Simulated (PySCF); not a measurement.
C6H14Ge, SMILES [CH3][Ge]([CH3])([CH2]C)[CH]=C (GFN2-xTB optimised geometry):

```
21

C     -1.746    -1.134    -2.530
C     -0.948    -1.649    -1.610
Ge    -0.318    -0.702     0.000
C      1.673    -0.702     0.000
C     -0.977     1.172     0.000
C     -0.990    -1.685     1.614
C     -0.537    -1.066     2.928
H     -2.070    -1.688    -3.399
H     -2.114    -0.123    -2.453
H     -0.605    -2.669    -1.733
H      2.053    -0.232    -0.902
H      2.056    -0.154     0.855
H      2.061    -1.716     0.043
H     -0.579     1.716     0.852
H     -0.664     1.688    -0.903
H     -2.061     1.204     0.054
H     -0.649    -2.720     1.560
H     -2.080    -1.711     1.577
H     -0.892    -0.041     3.011
H     -0.924    -1.630     3.777
H      0.549    -1.057     2.993
```

Calculation: PBE0/def2-SVP (PySCF).

**Question.** What are the frontier orbital energies and the dipole moment?

**Answer.** HOMO-2 -8.07 eV, HOMO-1 -7.87 eV, HOMO -7.30 eV, LUMO 0.24 eV, LUMO+1 1.51 eV; dipole moment 0.22 D.

On the same geometry PBE/def2-SVP in PySCF 2.14.0 gives HOMO-2 -6.78 eV, HOMO-1 -6.58 eV, HOMO -6.12 eV, LUMO -0.77 eV, LUMO+1 0.68 eV; dipole moment 0.27 D.

Meta-Löwdin charges at PBE0/def2-SVP: C1 -0.21, C2 -0.29, Ge3 0.74, C4 -0.52, C5 -0.52, C6 -0.37, C7 -0.29, H8 0.10, H9 0.10, H10 0.10, H11 0.11, H12 0.11, H13 0.11, H14 0.11, H15 0.11, H16 0.11, H17 0.10, H18 0.10, H19 0.09, H20 0.10, H21 0.09.
